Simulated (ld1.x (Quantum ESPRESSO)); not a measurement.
An all-electron radial function and its pseudo partner (fermium (Fm))

Columns: radius, all-electron u(r) and pseudo u(r) of the 6d shell (level -12.96 eV) of fermium in the configuration [Xe] 4f14 5d10 5f12 6s2 6p6 6d0 7s0 7p0; PBEsol, scalar-relativistic, PAW scheme, ld1.x (Quantum ESPRESSO) 7.5.

| r (bohr) | all-electron | pseudo |
| --- | --- | --- |
| 0.188 | -0.1342 | -0.0010 |
| 0.375 | 0.0279 | -0.0078 |
| 0.562 | 0.2754 | -0.0252 |
| 0.750 | 0.1867 | -0.0567 |
| 0.938 | -0.0380 | -0.1033 |
| 1.125 | -0.2565 | -0.1636 |
| 1.312 | -0.4258 | -0.2343 |
| 1.500 | -0.5434 | -0.3110 |
| 1.688 | -0.6167 | -0.3870 |
| 1.875 | -0.6556 | -0.4559 |
| 2.062 | -0.6692 | -0.5127 |
| 2.250 | -0.6643 | -0.5536 |
| 2.438 | -0.6460 | -0.5763 |
| 2.625 | -0.6190 | -0.5807 |
| 2.812 | -0.5863 | -0.5691 |
| 3.000 | -0.5501 | -0.5446 |
| 3.188 | -0.5123 | -0.5116 |
| 3.375 | -0.4742 | -0.4745 |
| 3.562 | -0.4363 | -0.4364 |
| 3.750 | -0.3991 | -0.3991 |
| 3.938 | -0.3633 | -0.3633 |
| 4.125 | -0.3293 | -0.3293 |
| 4.312 | -0.2972 | -0.2972 |
| 4.500 | -0.2671 | -0.2671 |
| 4.688 | -0.2392 | -0.2392 |
| 4.875 | -0.2137 | -0.2137 |

**Question.** How many radial nodes do the two functions have?

**Answer.** The all-electron 6d function has n − l − 1 = 3 (the table is too coarse to show those close to the nucleus); the pseudo-wave has 0, since the states of the same l below it are removed with the core.

**Question.** At about which radius was the pseudo-wave matched?

**Answer.** 3.75 bohr. The columns agree to 0.0005 from 3.38 bohr on; several derivatives are matched, so the curves merge somewhat inside the radius.

**Question.** Where does each function peak?

**Answer.** Outermost all-electron maximum near 2.06 bohr, pseudo maximum near 2.62 bohr (to the table’s step).

**Question.** Is the pseudo-wave norm-conserving?

**Answer.** No, it belongs to a PAW set: the norm inside the radius is not constrained, and the difference is carried by the augmentation charge.

The run behind this needed 2.3 s of wall time on one thread (processor not recorded).
